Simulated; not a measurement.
Computed with an electronic-structure code on PBE0-D4/def2-TZVP structures; ΔE is electronic, products minus reactants. CCSD(T)/CBS adds triple-zeta CCSD(T) − MP2 to the extrapolated MP2 energy (def2 sets, frozen cores). This one scheme is used for every species. Functionals use def2-TZVPP. HSE06 is defined as in plane-wave codes.

Reaction (ligand exchange at the Al–F bond): `[F][Al]1[CH]=[CH]1` + HCl → `[Cl][Al]1[CH]=[CH]1` + H–F

CCSD(T)/CBS gives +0.13 eV.

Problem. Another level gave +0.11 eV. Which?
A. PBE-D4/def2-TZVPP
B. CAM-B3LYP/def2-TZVPP
C. B2PLYP/def2-TZVPP
D. HSE06-D4/def2-TZVPP

Solution. A. PBE-D4 0.11, B2PLYP 0.19, CAM-B3LYP 0.23, HSE06-D4 0.07 eV.

Largest T1 diagnostic among the species: 0.014.

From r2SCAN to r2SCAN0 (25 % exact exchange), in def2-TZVPP and without D4, ΔE moves by −0.03 eV. Leaving LDA and LC-ωPBE aside and taking each functional with its dispersion term where it has one, the values, not all of them listed here, spread over 0.14 eV, from HSE06-D4 to CAM-B3LYP-D4.

CCSD(T)/CBS has its own doubt, a few kJ/mol and more with outer-core shells, so smaller differences from it don't rank the levels.

Wall times of runs on species here (2 to 6 atoms): PBE-D4/def2-TZVPP single point (4 runs), 0.2 to 2.3 s each; PBE0-D4/def2-TZVP vibrational analysis (4 runs), 1.2 to 74 s each. They ran on 2 threads of Arm Neoverse V1 (where recorded). Some hosts were shared with other jobs. The program was a development build.
